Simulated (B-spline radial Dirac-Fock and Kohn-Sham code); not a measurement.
# Elastic scattering of 11.5 keV electrons by the free nobelium atom

The computed values come from a radial B-spline solver: relativistic (Dirac) partial waves in the static field of the Dirac-Fock atom with Furness-McCarthy exchange, without polarisation or absorption potentials.

Input file task.json (cfg lists n, l and occupation; rrms is the nuclear radius in fm):

```json
{"items": [{
  "Z": 102,
  "q": 0,
  "cfg": [[1, 0, 2], [2, 0, 2], [2, 1, 6], [3, 0, 2], [3, 1, 6], [3, 2, 10], [4, 0, 2], [4, 1, 6], [4, 2, 10], [4, 3, 14], [5, 0, 2], [5, 1, 6], [5, 2, 10], [5, 3, 14], [6, 0, 2], [6, 1, 6], [7, 0, 2]],
  "A": 259,
  "rrms": 5.8989,
  "do": "elastic",
  "energies": [[11500.0, 0]],
  "theta": [5, 10, 15, 20, 25, 30, 35, 40, 45, 50, 55, 60, 65, 70, 75, 80, 85, 90, 95, 100, 105, 110, 115, 120, 125, 130, 135, 140, 145, 150, 155, 160, 165, 170, 175]
}]}
```

Launch: `python xray2_run.py task.json out`

```csv
θ (°),dσ/dΩ (a₀²/sr),Sherman function
5,25.6,0.000
10,3.44,-0.002
15,1.10,-0.001
20,0.480,0.007
25,0.245,0.021
30,0.143,0.029
35,0.0923,0.019
40,0.0638,-0.011
45,0.0469,-0.056
50,0.0364,-0.096
55,0.0295,-0.115
60,0.0247,-0.102
65,0.0210,-0.057
70,0.0179,0.015
75,0.0152,0.103
80,0.0128,0.197
85,0.0105,0.287
90,0.00856,0.359
95,0.00689,0.394
100,0.00560,0.361
105,0.00474,0.234
110,0.00435,0.019
115,0.00446,-0.215
120,0.00505,-0.382
125,0.00608,-0.455
130,0.00749,-0.456
135,0.00920,-0.420
140,0.0111,-0.368
145,0.0132,-0.312
150,0.0152,-0.258
155,0.0171,-0.207
160,0.0189,-0.161
165,0.0203,-0.117
170,0.0214,-0.077
175,0.0221,-0.038
```

The total elastic cross section is 3.54 a₀², the first transport cross section 0.182 a₀² and the second, weighted with (3/2) sin²θ, 0.273 a₀². The mean deflection is ⟨1 − cos θ⟩ = 0.0515, and 1.5 % of the collisions scatter beyond 90°.

On this grid of angles the cross section has a minimum near 110°.

Phase shifts modulo π (rad) for κ = −1 to −5: -1.152, -0.030, -1.417, 0.677, -0.094.
